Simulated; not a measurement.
Calculated with an electronic-structure code (gas phase, PBE0-D4/def2-TZVP geometries, no zero-point term in ΔE). CBS: MP2 limit from def2 TZ/QZ plus the TZ coupled-cluster correction, frozen cores. DFT in def2-TZVPP. Each species was taken in one conformer, which may not be the lowest. Close contacts that the SMILES don't draw, and that count in the energies: H···Al 1.82 Å in `[AlH2][SiH2][O][AlH][SiH3]`.

Reaction (cleavage of the Si–Al bond): `[AlH2][SiH2][O][AlH][SiH3]` + `OBN[SiH3]` → `OBN([SiH3])[SiH3]` + `[AlH2][O][SiH2][AlH2]`

Is it downhill or uphill in electronic energy at CCSD(T)/CBS, and by how much? (An estimate is asked.)

The program gave: Uphill: ΔE = +11.2 kJ/mol.

What do these levels give: r2SCAN-D4, ωB97M-V, PBE0, HF/def2-TZVPP, CCSD/def2-TZVPP, MP2/CBS(def2)? (Best estimate.)

Computed: r2SCAN-D4 36.3, ωB97M-V 11.1, PBE0 38.5, HF/def2-TZVPP -62.0, CCSD/def2-TZVPP -2.5, MP2/CBS(def2) 3.2 kJ/mol.

Largest T1 diagnostic among the species: 0.015.

In def2-TZVPP, CCSD(T) changes the Hartree–Fock value by +70.5 kJ/mol (the triples alone add +10.9 kJ/mol) and MP2 changes it by +62.5 kJ/mol. From PBE to PBE0 (25 % exact exchange), in def2-TZVPP and without D4, ΔE moves by −10.2 kJ/mol. The D4 term adds +8.1 kJ/mol with B3LYP and +4.1 kJ/mol with PBE0; it sums over pairs of atoms, weighted by their polarisabilities, and B3LYP, whose exchange is more repulsive, gets the larger term.

B3LYP here is the variant with VWN-RPA as its local correlation; programs differ in this.

Wall times of runs on species here (10 to 13 atoms): PBE0-D4/def2-TZVPP single point (4 runs), 1.9 to 7 s each; B97M-V/def2-TZVPP single point (3 runs), 4.9 to 17 s each; PBE0-D4/def2-TZVP relaxation (4 runs), 14 to 71 s each; CCSD(T)/def2-TZVPP single point (4 runs), 34 s to 15 min each. They ran on 2 to 4 threads of various Arm Neoverse and Intel Xeon processors (where recorded). Some hosts were shared, so the times are rough. The program was a development build.
